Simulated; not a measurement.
```yaml
crystal:
  periodic: [false, false, false]
  atoms:
    - {symbol: B, position_ang: [-0.655077, 2.514793, 0.351001]}
    - {symbol: O, position_ang: [1.053128, 0.625719, 0.623697]}
    - {symbol: C, position_ang: [0.501936, -1.801218, -0.097793]}
    - {symbol: F, position_ang: [0.946413, -3.334931, 1.872558]}
    - {symbol: Cl, position_ang: [2.479279, -2.711352, -2.644220]}
    - {symbol: H, position_ang: [-2.690458, 2.060190, -0.532805]}
    - {symbol: H, position_ang: [-0.004398, 4.558308, 1.031994]}
    - {symbol: H, position_ang: [-1.456783, -2.019223, -0.709879]}
basis:
  gaussian: {orbitals: def2-TZVPD}
hamiltonian: {xc: {name: wB97}, pseudopotentials: {relativity: none}}
scf: {lower_state_search: off}
output: {forces: true}
```

```sh
$ dft run in.yaml --threads 2 --pin off --events-out ev --progress --plain --max-ram 4352MiB
```

It prints (some lines left out):

```
Functional definition: wB97
1153 factors; their error is unknown
475 factors; integrals over basis functions are off by at most 8.8e-5 eV
mean field evaluation 1: about -18982.3211 eV, gradient 1.0e2 eV
mean field evaluation 2: about -18305.9223 eV, gradient 3.2e2 eV
mean field evaluation 4: about -18985.1599 eV, gradient 9.6e1 eV
mean field evaluation 8: about -19001.1789 eV, gradient 6.5e1 eV
mean field evaluation 16: about -19018.3666 eV, gradient 4.4e-1 eV
mean field -19018.35918585 eV, -698.9118089730 hartree, gradient 3.0e-6 eV, S^2 0.000000; 0 other end points of the search recorded, 0 dependent functions left out
reference -19018.35916232 eV, -698.9118081086 hartree; 24, 24 occupied and 203, 203 virtual orbitals, 1153 factors
Total energy: -19018.35916232 eV, -698.9118081086 hartree
Atom 0 at    -0.655077     2.514793     0.351001 Å, force    -0.456737     0.322096    -0.098957 eV/Å
Atom 1 at     1.053128     0.625719     0.623697 Å, force    -1.990869    -0.041274    -0.820521 eV/Å
Atom 2 at     0.501936    -1.801218    -0.097793 Å, force    -1.643862    -0.040769     0.628490 eV/Å
Atom 3 at     0.946413    -3.334931     1.872558 Å, force    -0.615837     1.735462    -2.294291 eV/Å
Atom 4 at     2.479279    -2.711352    -2.644220 Å, force    -0.911509     0.421647     1.157173 eV/Å
Atom 5 at    -2.690458     2.060190    -0.532805 Å, force     2.959181     0.482591     1.246845 eV/Å
Atom 6 at    -0.004398     4.558308     1.031994 Å, force    -0.747596    -3.035789    -0.926928 eV/Å
Atom 7 at    -1.456783    -2.019223    -0.709879 Å, force     3.407229     0.156034     1.108189 eV/Å
Dipole moment:    -1.707654     2.568672    -0.229967 e Å
Checks for a lower state left out: stability, starts, cluster_reference, orbital_swaps, neighbouring_geometries, increment
```

Something in this input is off. What?

The coordinates are in bohr but typed as ångström. The calculation finished and met its thresholds. The result belongs to that input, not to the molecule as meant.
